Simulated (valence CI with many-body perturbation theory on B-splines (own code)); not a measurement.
E1 line list for Mt CIII

Method: valence CI with perturbative core correlation (CI+MBPT): five valence electrons over a frozen Dirac-Fock core [He], radial functions for each j: 9 s, 9 p, 8 d, 6 f, 3 g, 1 h, with the one-electron correlation potential Σ1, the two-electron term Σ2, the three-electron term Σ3, Breit, model QED; selected CI, second order for the rest (own B-spline code, finite nucleus).

No measured spectrum was set against this ion. As an estimate, large intervals hold to a few tenths of a per cent, small ones and those within an open d or f shell to about a per cent. Among the levels kept, up to 1600 cm⁻¹ of a level comes from second order outside the variational space, and about a tenth of that is noise between levels of different J, which matters for small intervals.

Lines 101 to 150 of 284 in falling wavelength, among levels below 32054 eV, chosen from the strongest by gf and those to the six lowest levels. Wavelengths and rates use the calculated energies. Electric multipoles are in the length gauge, E1 and E2 with the static RPA response of the core. Weak lines are less certain than strong ones. Lines between different terms over intervals too small for the method are left out, as are lines whose strength nearly cancels. The highest levels of a list are the least certain.

Levels are named by their leading jj configuration (3d3/2^4 stands for four electrons in 3d with j = 3/2), which in mixed levels can hold well under half, so a name can repeat and another be missing. Letters in brackets count levels of one name in rising energy.

| λ vac (Å) | Upper | Lower | A (s⁻¹) | S (a.u.) with core polarisation | S without |
| --- | --- | --- | --- | --- | --- |
| 1.390 | (2s^2 2p3/2^3) J=3/2 | (2s 2p1/2^2 2p3/2^2) J=1/2 | 1.39e+12 | 7.36e-06 | 7.37e-06 |
| 1.360 | (2s^2 2p3/2^3) J=3/2 | (2s 2p1/2^2 2p3/2^2) J=5/2 | 1.51e+12 | 7.52e-06 | 7.53e-06 |
| 1.359 | (2s^2 2p1/2^2 4s) J=1/2 | (2s^2 2p1/2^2 3p1/2) J=1/2 | 1.22e+14 | 3.03e-04 | 3.03e-04 |
| 1.321 | (2s^2 2p1/2^2 4p1/2) J=1/2 | (2s^2 2p1/2^2 3s) J=1/2 | 5.72e+14 | 1.30e-03 | 1.30e-03 |
| 1.224 | (2s 2p1/2 2p3/2^3) J=3/2 [a] | (2s^2 2p1/2 2p3/2^2) J=1/2 | 4.05e+12 | 1.46e-05 | 1.46e-05 |
| 1.218 | (2s 2p1/2^2 2p3/2^2) J=5/2 | (2s^2 2p1/2^2 2p3/2) J=3/2 | 2.11e+14 | 1.13e-03 | 1.13e-03 |
| 1.213 | (2s 2p1/2^2 2p3/2 3s) J=3/2 [a] | (2s^2 2p1/2^2 3s) J=1/2 | 7.38e+13 | 2.60e-04 | 2.60e-04 |
| 1.210 | (2s 2p1/2 2p3/2^3) J=3/2 [a] | (2s^2 2p1/2 2p3/2^2) J=5/2 | 2.57e+13 | 8.98e-05 | 8.99e-05 |
| 1.209 | (2s 2p1/2 2p3/2^3) J=3/2 [a] | (2s^2 2p1/2 2p3/2^2) J=3/2 | 6.35e+14 | 2.22e-03 | 2.22e-03 |
| 1.206 | (2s 2p1/2 2p3/2^3) J=5/2 | (2s^2 2p1/2 2p3/2^2) J=5/2 | 6.17e+14 | 3.20e-03 | 3.21e-03 |
| 1.206 | (2s^2 2p1/2^2 5p1/2) J=1/2 | (2s^2 2p1/2^2 3d3/2) J=3/2 | 1.39e+14 | 2.41e-04 | 2.41e-04 |
| 1.205 | (2s 2p1/2 2p3/2^3) J=5/2 | (2s^2 2p1/2 2p3/2^2) J=3/2 | 4.26e+13 | 2.20e-04 | 2.21e-04 |
| 1.203 | (2p1/2^2 2p3/2^3) J=3/2 | (2s 2p1/2^2 2p3/2^2) J=3/2 | 1.31e+15 | 4.51e-03 | 4.51e-03 |
| 1.202 | (2p1/2^2 2p3/2^3) J=3/2 | (2s 2p1/2^2 2p3/2^2) J=1/2 | 3.20e+14 | 1.10e-03 | 1.10e-03 |
| 1.202 | (2s 2p1/2 2p3/2^3) J=3/2 [b] | (2s^2 2p1/2 2p3/2^2) J=1/2 | 4.26e+14 | 1.46e-03 | 1.46e-03 |
| 1.202 | (2s 2p1/2 2p3/2^3) J=1/2 | (2s^2 2p1/2 2p3/2^2) J=1/2 | 4.41e+14 | 7.56e-04 | 7.56e-04 |
| 1.201 | (2s 2p1/2^2 2p3/2 3p3/2) J=5/2 [b] | (2s^2 2p1/2^2 3p3/2) J=3/2 | 8.24e+14 | 4.23e-03 | 4.23e-03 |
| 1.200 | (2p1/2 2p3/2^4) J=1/2 | (2s 2p1/2 2p3/2^3) J=1/2 | 8.73e+14 | 1.49e-03 | 1.49e-03 |
| 1.200 | (2p1/2 2p3/2^4) J=1/2 | (2s 2p1/2 2p3/2^3) J=3/2 [b] | 1.77e+15 | 3.01e-03 | 3.02e-03 |
| 1.200 | (2s 2p1/2^2 2p3/2 3p1/2) J=3/2 [b] | (2s^2 2p1/2^2 3p1/2) J=1/2 | 1.02e+15 | 3.46e-03 | 3.46e-03 |
| 1.199 | (2s 2p1/2^2 2p3/2 3p1/2) J=1/2 | (2s^2 2p1/2^2 3p1/2) J=1/2 | 8.88e+14 | 1.51e-03 | 1.51e-03 |
| 1.199 | (2s 2p1/2^2 2p3/2 3d3/2) J=3/2 [b] | (2s^2 2p1/2^2 3d3/2) J=3/2 | 8.91e+14 | 3.03e-03 | 3.04e-03 |
| 1.199 | (2s^2 2p1/2 2p3/2 3d5/2) J=3/2 [a] | (2s^2 2p1/2^2 3p3/2) J=3/2 | 2.59e+14 | 8.81e-04 | 8.81e-04 |
| 1.199 | (2s 2p1/2^2 2p3/2 3s) J=1/2 | (2s^2 2p1/2^2 3s) J=1/2 | 8.72e+14 | 1.48e-03 | 1.48e-03 |
| 1.199 | (2s 2p1/2^2 2p3/2 3d3/2) J=5/2 [b] | (2s^2 2p1/2^2 3d3/2) J=3/2 | 8.70e+14 | 4.44e-03 | 4.44e-03 |
| 1.197 | (2s 2p1/2^2 2p3/2 3p3/2) J=1/2 [b] | (2s^2 2p1/2^2 3p3/2) J=3/2 | 8.81e+14 | 1.49e-03 | 1.49e-03 |
| 1.197 | (2s 2p3/2^4) J=1/2 | (2s^2 2p3/2^3) J=3/2 | 1.34e+15 | 2.27e-03 | 2.27e-03 |
| 1.197 | (2s 2p1/2^2 2p3/2 3d3/2) J=1/2 [b] | (2s^2 2p1/2^2 3d3/2) J=3/2 | 8.17e+14 | 1.38e-03 | 1.38e-03 |
| 1.196 | (2s 2p1/2^2 2p3/2 3p3/2) J=3/2 [b] | (2s^2 2p1/2^2 3p3/2) J=3/2 | 5.90e+14 | 1.99e-03 | 2.00e-03 |
| 1.196 | (2s 2p1/2^2 2p3/2 3s) J=3/2 [b] | (2s^2 2p1/2^2 3s) J=1/2 | 8.18e+14 | 2.76e-03 | 2.77e-03 |
| 1.195 | (2s 2p1/2^2 2p3/2^2) J=1/2 | (2s^2 2p1/2^2 2p3/2) J=3/2 | 6.88e+14 | 1.16e-03 | 1.16e-03 |
| 1.195 | (2s 2p1/2^2 2p3/2^2) J=3/2 | (2s^2 2p1/2^2 2p3/2) J=3/2 | 1.34e+15 | 4.53e-03 | 4.53e-03 |
| 1.190 | (2s^2 2p1/2^2 4d3/2) J=3/2 | (2s^2 2p1/2^2 3p1/2) J=1/2 | 3.26e+14 | 1.09e-03 | 1.09e-03 |
| 1.190 | (2s 2p1/2 2p3/2^3) J=3/2 [b] | (2s^2 2p1/2 2p3/2^2) J=5/2 | 1.09e+15 | 3.61e-03 | 3.61e-03 |
| 1.188 | (2s 2p1/2 2p3/2^3) J=3/2 [b] | (2s^2 2p1/2 2p3/2^2) J=3/2 | 6.46e+13 | 2.14e-04 | 2.14e-04 |
| 1.188 | (2s 2p1/2 2p3/2^3) J=1/2 | (2s^2 2p1/2 2p3/2^2) J=3/2 | 1.15e+15 | 1.90e-03 | 1.90e-03 |
| 1.180 | (2p1/2^2 2p3/2^3) J=3/2 | (2s 2p1/2^2 2p3/2^2) J=5/2 | 3.48e+14 | 1.13e-03 | 1.13e-03 |
| 1.175 | (2s^2 2p1/2^2 4p3/2) J=3/2 | (2s^2 2p1/2^2 3s) J=1/2 | 9.19e+13 | 2.94e-04 | 2.94e-04 |
| 1.142 | (2s^2 2p1/2^2 3p3/2) J=3/2 | (2s 2p1/2^2 2p3/2^2) J=1/2 | 2.32e+10 | 6.84e-08 | 6.84e-08 |
| 1.122 | (2s^2 2p1/2^2 3p3/2) J=3/2 | (2s 2p1/2^2 2p3/2^2) J=5/2 | 8.92e+10 | 2.49e-07 | 2.49e-07 |
| 0.9223 | (2s^2 2p1/2^2 5p1/2) J=1/2 | (2s^2 2p1/2^2 3s) J=1/2 | 2.78e+14 | 2.15e-04 | 2.15e-04 |
| 0.7200 | (2s^2 2p1/2^2 4p1/2) J=1/2 | (2s 2p1/2^2 2p3/2^2) J=1/2 | 2.07e+11 | 7.63e-08 | 7.63e-08 |
| 0.7035 | (2s^2 2p1/2 2p3/2 3p1/2) J=3/2 [a] | (2s 2p1/2^2 2p3/2^2) J=1/2 | 2.57e+11 | 1.77e-07 | 1.77e-07 |
| 0.6990 | (2s^2 2p1/2 2p3/2 3p1/2) J=3/2 [b] | (2s 2p1/2^2 2p3/2^2) J=1/2 | 4.81e+12 | 3.24e-06 | 3.24e-06 |
| 0.6959 | (2s^2 2p1/2 2p3/2 3p1/2) J=3/2 [a] | (2s 2p1/2^2 2p3/2^2) J=5/2 | 3.16e+11 | 2.11e-07 | 2.10e-07 |
| 0.6957 | (2s^2 2p1/2 2p3/2 3p1/2) J=5/2 | (2s 2p1/2^2 2p3/2^2) J=5/2 | 7.76e+11 | 7.74e-07 | 7.73e-07 |
| 0.6949 | (2s^2 2p1/2^2 4s) J=1/2 | (2s^2 2p1/2 2p3/2^2) J=1/2 | 3.20e+11 | 1.06e-07 | 1.06e-07 |
| 0.6914 | (2s^2 2p1/2 2p3/2 3p1/2) J=3/2 [b] | (2s 2p1/2^2 2p3/2^2) J=5/2 | 6.29e+12 | 4.10e-06 | 4.10e-06 |
| 0.6902 | (2s^2 2p1/2^2 4s) J=1/2 | (2s^2 2p1/2 2p3/2^2) J=3/2 | 7.97e+11 | 2.59e-07 | 2.58e-07 |
| 0.6867 | (2s 2p1/2^2 2p3/2 3s) J=3/2 [a] | (2s 2p1/2^2 2p3/2^2) J=1/2 | 6.15e+14 | 3.93e-04 | 3.93e-04 |

Time and hardware: the calculation behind this took 2.8 min of wall time on one thread of Arm Neoverse V1. The host was shared with other jobs, which can slow a run.
